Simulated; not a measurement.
Results of a calculation; reference values are marked as such.
Charge is removed step by step from the 6d5/2 level of neutral hassium, starting from [Rn] 5f14 6d(3/2: 4, 5/2: 2) 7s2. Level of theory: Dirac Kohn-Sham, PBE, spin-unpolarised, spherical densities, point nucleus (a radial shooting solver on a logarithmic mesh with Libxc functionals).

| removed (e) | E - E(0) (eV) | eigenvalue (eV) | E minus straight line (eV) |
|---|---|---|---|
| 0 | 0.000 | -4.122 | 0.000 |
| 0.125 | 0.578 | -5.127 | -0.467 |
| 0.25 | 1.283 | -6.159 | -0.807 |
| 0.375 | 2.119 | -7.216 | -1.016 |
| 0.5 | 3.088 | -8.297 | -1.091 |
| 0.625 | 4.194 | -9.401 | -1.030 |
| 0.75 | 5.439 | -10.526 | -0.829 |
| 0.875 | 6.826 | -11.672 | -0.487 |
| 1 | 8.358 | -12.839 | 0.000 |

Removing the whole electron costs 8.358 eV by Delta-SCF, against 4.122 eV from minus the eigenvalue at the starting occupation. Slater's transition state (half an electron removed) gives 8.297 eV. Integrating minus the eigenvalue over the occupation (Janak's theorem) gives 8.358 eV. The mean slope of the eigenvalue, de/dn, is 8.72 eV per electron. Ionisation energy of Hs in the NIST Atomic Spectra Database: 7.6 eV (semi-empirical).

Beside tabulated values, note that spin-unpolarised runs miss the spin-polarisation part of the exchange energy of open shells.

Cost: 9 timed runs behind this took 0.34 to 0.58 s of wall time each (median 0.48 s), on one thread (processor not recorded).
